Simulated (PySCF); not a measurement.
Choosing a molecule for a target property.

Each SMILES stands for a single optimised conformer of the isolated species, non-relativistic unless stated; the electronic structure was computed with PySCF and density fitting.

Dipoles, sizes and rotational constants follow the conformer. The torsions of the flexible species, by atom-mapped SMILES:
- `[NH2:1][C:2](=[S:3])[CH2:4][CH2:5][F:6]`: N1–C2–C4–C5 -68°, C2–C4–C5–F6 69°, H–N1–C2–S3 -172°, H–N1–C2–S3 -4°
- `[CH3:1][S:2][SiH2:3][O:4][CH:5]([CH3:6])[CH3:7]`: C1–S2–Si3–O4 179°, S2–Si3–O4–C5 177°, Si3–O4–C5–C6 144°
- `[CH3:1][CH2:2][c:3]1[o:4][cH:5][p:6][c:7]1[Cl:8]`: C1–C2–C3–O4 -90°
- `[CH3:1][C:2]#[C:3][C@@H:4]1[CH:5]=[C:6]1[CH:7]1[CH2:8][CH2:9]1`: C5–C6–C7–C8 -34°
- `[O:1]=[S:2]1(=[O:3])[CH2:4][CH:5]([CH2:6][F:7])[CH2:8]1`: C4–C5–C6–F7 -67°
- `[CH3:1][CH2:2][CH:3]1[CH2:4][CH2:5]1`: C1–C2–C3–C4 -84°

The conformers of `C/C=C(\CCOC)C(=O)O` aren't listed.

(1) Wanted: lowest singlet excitation above 5 eV (TDDFT B3LYP/def2-SVPD) and electronic spatial extent ⟨r²⟩ about the centre of nuclear charge below 1500 bohr² (B3LYP/def2-SVPD), at GFN2-xTB geometries. Which candidate meets both?
A. `NC(=S)CCF`
B. `C[C@@H]1CS(=O)(=O)[C@@H]1F`
C. `CCc1ocpc1Cl`
D. `CS[SiH2]OC(C)C`

(2) Wanted: HOMO energy below -8.3 eV (PBE0/pcSseg-1) and HOMO–LUMO gap above 6.5 eV (PBE0/pcSseg-1), at GFN2-xTB geometries. Which candidate meets both?
A. `CC#C[C@@H]1C=C1C1CC1`
B. `CCC1CC1`
C. `C(COC)/C(C(O)=O)=C\C`
D. `O=S1(=O)CC(CF)C1`

Results:

(1) B. Computed values:
```
                   species  lowest singlet excitation  electronic spatial extent ⟨r²⟩ about the centre of nuclear charge
                 NC(=S)CCF                    3.31 eV                                                          812 bohr²
               CCc1ocpc1Cl                    4.88 eV                                                         1331 bohr²
            CS[SiH2]OC(C)C                    5.05 eV                                                         1722 bohr²
C[C@@H]1CS(=O)(=O)[C@@H]1F                    6.96 eV                                                          966 bohr²
```

(2) D. Computed values:
| species | HOMO energy | HOMO–LUMO gap |
| --- | --- | --- |
| O=S1(=O)CC(CF)C1 | -8.59 eV | 9.26 eV |
| CCC1CC1 | -7.92 eV | 9.63 eV |
| C(COC)/C(C(O)=O)=C\C | -7.35 eV | 6.33 eV |
| CC#C[C@@H]1C=C1C1CC1 | -6.54 eV | 6.70 eV |

Wall times: PBE0/pcSseg-1 NMR shielding (4 runs, 15 to 22 atoms), 16 to 58 s each; TDDFT B3LYP/def2-SVPD (4 runs, 12 to 19 atoms), 21 to 96 s each. They ran on one thread of Arm Neoverse N1 (where recorded). The times give a sense of scale, and aren't a controlled comparison. Some hosts were shared, so the times are rough.
